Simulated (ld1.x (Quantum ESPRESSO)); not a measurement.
## Pseudopotential generation for hydrogen (H): PAW, PBE, non-relativistic.

| Property | Result |
| --- | --- |
| Element | H |
| Generator | ld1.x (Quantum ESPRESSO) 7.5 |
| Type | PAW |
| Functional | PBE |
| Relativity | non-relativistic |
| Frozen core | none |
| Valence charge | 1 |
| Reference configuration | 1s1 |
| Partial waves | 1s (bound): rcut 0.70, rcutus 0.75 bohr; 1s channel at 2.95 Ry: rcut 0.70, rcutus 0.75 bohr; 2p channel at -0.1 Ry: rcut 0.50, rcutus 0.65 bohr; 2p channel at 1.45 Ry: rcut 0.50, rcutus 0.65 bohr |
| Local potential | all-electron potential smoothed inside 0.55 bohr (lloc = -1) |
| Core correction | none |
| Augmentation charge | BESSEL, radius 0.45 bohr |

All-electron outer shells of the reference configuration (PBE, non-relativistic, ld1.x):

| shell | level (eV) | outermost node (bohr) | outermost maximum (bohr) |
| --- | --- | --- | --- |
| 1s | -6.49 | – | 1.03 |

Q: Estimate the cutoffs (Ry, on a coarse ladder) from which the occupation-weighted sum of valence levels, in a spherical-Bessel basis at the reference potential, stays within 10 and 1 mRy of its value at 400 Ry.

A: 30 Ry and 55 Ry.

Q: Does the potential have ghost states?

A: No extra level below or beside the all-electron valence levels (s, p, d, f tested).

Q: Is the overlap operator S = 1 + Σ q|β⟩⟨β| positive definite (Bessel basis up to 400 Ry)?

A: Yes: its lowest eigenvalue is 0.95 (p channel).

The run behind this took 0.34 s of wall time on one thread (processor not recorded).
